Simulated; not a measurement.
Reactions of H4MgOSSi (`[SiH3][O][Mg][SH]`).

Gas-phase electronic energies from the program, PBE0-D4/def2-TZVP geometries. CCSD(T)/CBS is the MP2 limit (def2-TZVPP, def2-QZVPP) plus CCSD(T) − MP2 in def2-TZVPP, frozen cores. Functionals use def2-TZVPP. B3LYP here is the variant with VWN-RPA as its local correlation; programs differ in this. def2 core potentials past Kr. For Ga, Mg, Te outer-core shells are correlated without core-valence functions, which leaves a few kJ/mol of doubt a bond. Scalar relativity is left out up to krypton. Each species was taken in one conformer, which may not be the lowest.

| reaction | ωB97M-V (eV) | PBE0-D4 (eV) | B3LYP-D4 (eV) | PBE-D4 (eV) | CCSD(T)/CBS(def2) (eV) |
| --- | --- | --- | --- | --- | --- |
| `[SiH3][O][Mg][SH]` + `[OH][Ga]([OH])[SH]` → `[OH][Ga]([SH])[O][SiH3]` + `[OH][Mg][SH]` | 0.20 | 0.22 | 0.19 | 0.23 | 0.24 |
| `[SiH3][O][Mg][SH]` + `C[Te]B(O)O` → `OB(O)[Te][SiH3]` + `C[O][Mg][SH]` | 1.25 | 1.10 | 1.22 | 1.06 | 1.34 |
| `[SiH3][O][Mg][SH]` + `CSC(C)C` → `C[S][Mg][O][SiH3]` + `CC(C)S` | 0.27 | 0.26 | 0.25 | 0.25 | 0.26 |
| `[SiH3][O][Mg][SH]` + `C[CH2][Al]([OH])[F]` → `[OH][Al]([F])[CH2][SiH3]` + `C[O][Mg][SH]` | 1.55 | 1.48 | 1.54 | 1.43 | 1.61 |
| `[SiH3][O][Mg][SH]` + `CO[SiH](N)[SiH3]` → `[NH2][Mg][O][SiH3]` + `CO[SiH]([SiH3])S` | 0.68 | 0.67 | 0.66 | 0.61 | 0.66 |
| `[SiH3][O][Mg][SH]` + `C[SiH](Cl)Cl` → `[SiH3]C[SiH](Cl)Cl` + `[OH][Mg][SH]` | 1.19 | 1.14 | 1.23 | 1.09 | 1.24 |
| `[SiH3][O][Mg][SH]` + `O[CH2][ZnH]` → `[SiH3]O[CH2][ZnH]` + `[OH][Mg][SH]` | 0.23 | 0.26 | 0.24 | 0.26 | 0.28 |
| `[SiH3][O][Mg][SH]` + `NC([SiH3])S` → `NC([SiH3])S[SiH3]` + `[OH][Mg][SH]` | 0.63 | 0.51 | 0.60 | 0.43 | 0.66 |
| `[SiH3][O][Mg][SH]` + `N[SiH]([SiH3])O[SiH3]` → `[SiH3][O][Mg][O][SiH3]` + `N[SiH]([SiH3])S` | 0.41 | 0.37 | 0.40 | 0.33 | 0.31 |
| `[SiH3][O][Mg][SH]` + `CB(O)F` → `CB(F)O[SiH3]` + `[OH][Mg][SH]` | 0.36 | 0.39 | 0.36 | 0.38 | 0.39 |

Largest T1 diagnostic: 0.014, for `O[CH2][ZnH]`.

Wall times of runs on species here (5 to 15 atoms): PBE-D4/def2-TZVPP single point (26 runs), 1.1 to 14 s each on 2 to 4 threads, plus one NVIDIA H100 GPU for 3 of the runs; B97M-V/def2-TZVPP single point (20 runs), 4.2 to 26 s each on 2 to 4 threads; CCSD(T)/def2-QZVPP single point, 28 s on one NVIDIA H100 GPU, with 2 threads; PBE0-D4/def2-TZVP vibrational analysis (20 runs), 24 s to 10 min each on 2 to 4 threads, plus one NVIDIA H100 GPU for one of the runs. They ran on various AMD EPYC, Arm Neoverse and Intel Xeon processors (where recorded). Some hosts and some GPUs were shared, so the times are rough. The program was a development build.
